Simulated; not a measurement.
## CH2NOSn (SMILES O=C=[N][SnH2]): methods side by side

CH2NOSn has 6 atoms, charge 0, and is taken as a doublet. SMILES: `O=C=[N][SnH2]`. Geometry: optimised at PBE0/def2-SVP.

Each level gives the adiabatic electron affinity (to the singlet anion, shapes relaxed at PBE0/def2-SVP, no zero-point term) (eV). The values are calculated.

The electron affinity is E(neutral) − E(anion): positive where the electron is bound.

| level | kind | program | value (eV) | less CCSD(T)/def2-SVP | CPU time (all runs) |
| --- | --- | --- | --- | --- | --- |
| UBLYP/def2-SVP (core potential) | GGA | unnamed code | 2.38 | +0.17 | 4.4 s |
| UPBE/def2-SVP (core potential) | GGA | unnamed code | 2.42 | +0.21 | 4.3 s |
| U-r2SCAN/def2-SVP (core potential) | meta-GGA | unnamed code | 2.42 | +0.21 | 9.9 s |
| UPBE0-D4/def2-SVP (core potential) | global hybrid | unnamed code | 2.44 | +0.23 | 6.4 s |
| U-wB97M-V/def2-SVP (core potential) | range-separated hybrid | unnamed code | 2.43 | +0.22 | 28 s |
| RPA@PBE/def2-SVP (core potential) | RPA | unnamed code | 2.40 | +0.19 | 10 s |
| UMP2/def2-SVP (core potential) | perturbation theory | unnamed code | 2.12 | -0.09 | 3.2 s |
| UCCSD(T)/def2-SVP (core potential) | coupled cluster or CI | unnamed code | 2.21 | 0.00 | 34 s |

Differences are taken from UCCSD(T)/def2-SVP (core potential) for orientation; it has basis-set and higher-order errors of its own. Spin-orbit coupling, which can split open shells on such heavy atoms by tenths of an eV, is left out. The values span 2.12 to 2.44 eV. In the correlated wave-function rows the outer d shell of Sn is correlated, in sets not made for it. CPU times are rough (shared hosts, several kinds of processor): they show what a rung costs within a factor of a few.

Hardware for the timed runs behind this: one thread of Arm Neoverse V1. The machines were shared with other jobs. The program was a development build.
